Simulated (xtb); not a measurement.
Input for xtb (a dication with no unpaired electrons set, at a geometry not relaxed for this charge; the triplet was not compared):
```
$ xtb mol.xyz --gfn 1 --chrg 2 --uhf 0 --json

# file mol.xyz
21

C     -2.71831396    -0.22341919    -0.41558601
C     -1.65727531     0.77938284     0.03311490
C     -2.16185009     1.62501281     1.20512500
C     -0.42085978     0.03334312     0.49577027
O     -0.41322364    -0.88154569     1.27443671
O      0.68590390     0.54839227    -0.06062607
C      1.93508799    -0.04462104     0.29941002
C      2.28929364    -1.16827425    -0.67723367
O      2.54735378    -0.68445114    -1.96915138
H     -2.37867025    -0.78314069    -1.28424188
H     -3.63836792     0.29463573    -0.67401725
H     -2.92183834    -0.92546762     0.38921681
H     -1.37377977     1.43356824    -0.79594479
H     -2.38650144     0.98329029     2.05377804
H     -3.06554193     2.15696284     0.91793921
H     -1.41098636     2.35210438     1.50623167
H      1.86834834    -0.43967602     1.31705996
H      2.67365784     0.75722315     0.24254930
H      1.46945990    -1.90104635    -0.68826013
H      3.20312482    -1.66536177    -0.34679085
H      1.80432803    -0.13080157    -2.23839709
```

Q: Give the total energy at the level xtb 6.7.1 with GFN1-xTB.

A: -31.9878 Eh

Q: What partial charges in atom order does GFN1-xTB give?

A: C1 -0.06, C2 0.02, C3 -0.05, C4 0.63, O5 -0.34, O6 -0.36, C7 0.21, C8 0.22, O9 -0.37, H10 0.12, H11 0.18, H12 0.13, H13 0.14, H14 0.14, H15 0.19, H16 0.12, H17 0.13, H18 0.18, H19 0.19, H20 0.16, H21 0.42

Q: What HOMO-LUMO gap does GFN1-xTB give?

A: 0.10 eV. The two levels are both partly filled (occupations 1.75 and 0.28) through the electronic smearing, so this is not a clean closed-shell singlet, and the energy and charges belong to this smeared state.
